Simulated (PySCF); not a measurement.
Ligand exchange on a metal centre used in film growth or etching (Mo NH2-CH3). Gas-phase values, no solvent. One relaxed conformer stands for each flexible species; it need not be the lowest.

The HOMO from two functionals at the same geometries (BP86-D3(BJ)/def2-SVP), both in PySCF: PBE-D3(BJ)/def2-TZVP and B3LYP-D3(BJ)/def2-TZVP. B3LYP has the VWN-RPA correlation part, as in Gaussian. 

```json
[
 {"species": "1 of 6 NH2 replaced by CH3 ([Mo(NH2)5(CH3)])", "B3LYP-D3(BJ)/def2-TZVP (eV)": "-5.95"},
 {"species": "2 of 6 NH2 replaced by CH3 ([Mo(NH2)4(CH3)2])", "B3LYP-D3(BJ)/def2-TZVP (eV)": "-6.08"},
 {"species": "3 of 6 NH2 replaced by CH3", "B3LYP-D3(BJ)/def2-TZVP (eV)": "-6.48"},
 {"species": "6 of 6 NH2 replaced by CH3", "B3LYP-D3(BJ)/def2-TZVP (eV)": "-6.80"}
]
```

What does PBE-D3(BJ)/def2-TZVP give for each?


- 1 of 6 NH2 replaced by CH3 ([Mo(NH2)5(CH3)]): -4.94
- 2 of 6 NH2 replaced by CH3 ([Mo(NH2)4(CH3)2]): -5.10
- 3 of 6 NH2 replaced by CH3: -5.46
- 6 of 6 NH2 replaced by CH3: -5.85
Over these rows, drawn at random from the members with no instability flagged (it was tested for open shells, ions and some series alone), PBE minus B3LYP-D3(BJ): mean +0.99 eV, from +0.95 eV to +1.01 eV.
